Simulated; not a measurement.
Ideal-gas functions of CH₃FIIn, SMILES `F[CH2][InH][I]` at 800 K and 1 bar, from a frequency run at PBE0-D4/def2-TZVP.

Molar mass 275.75 g/mol, point group Cs (symmetry number 1), electronic degeneracy 1, moments of inertia 85.523, 750.285, 832.642 u Å². Harmonic wavenumbers (cm⁻¹, unscaled): 47, 54, 187, 232, 351, 439, 544, 678, 1055, 1241, 1254, 1459, 1861, 3052, 3114.

Use S(trans) = R[1.5 ln M + 2.5 ln T − 1.1517]; rotational temperatures θ = 24.2544 K / I; S(rot) = R[ln(√π/σ · √(T³/θAθBθC)) + 1.5]; for each mode x = 1.438777 ν̃/T, S = R[x/(eˣ − 1) − ln(1 − e⁻ˣ)] and H = RT x/(eˣ − 1); 1 cm⁻¹ = 0.0119627 kJ/mol; R = 8.31446 J/(mol·K).

**Question.** By hand: the entropy, in J/(mol·K).

**Answer.** Translation 199.5. Rotation: θ = 0.2836, 0.0323, 0.0291 K, giving 134.8. Vibration, mode by mode: 28.86, 27.71, 17.41, 15.64, 12.28, 10.49, 8.82, 7.16, 4.13, 3.18, 3.12, 2.33, 1.31, 0.22, 0.20, in all 142.9. Electronic 0.0. Sum 477.2 J/(mol·K).

**Question.** By hand: H − E and G − E in kJ/mol, counted from the electronic energy.

**Answer.** Zero-point energy ½ × 15568 × 0.0119627 = 93.1; thermal vibration 48.4; translation, rotation and pV give 4 RT = 26.6. H − E = 168.1 kJ/mol, and G − E = 168.1 − 800 × 477.2/1000 = -213.7 kJ/mol.

Vibration gives 30 % of the entropy, 56.6 J/(mol·K) of it from the modes under 150 cm⁻¹: soft modes count most, and the harmonic formula is weakest for them. The sum counts one conformer and one mirror image; others add a mixing term.

Wall-clock times of runs on this molecule (7 atoms): PBE0-D4/def2-TZVP relaxation, 98 s; PBE0-D4/def2-TZVP vibrational analysis, 2.6 min. They ran on 2 threads of Arm Neoverse V2. The hosts were shared, so the times are rough. The program was a development build.
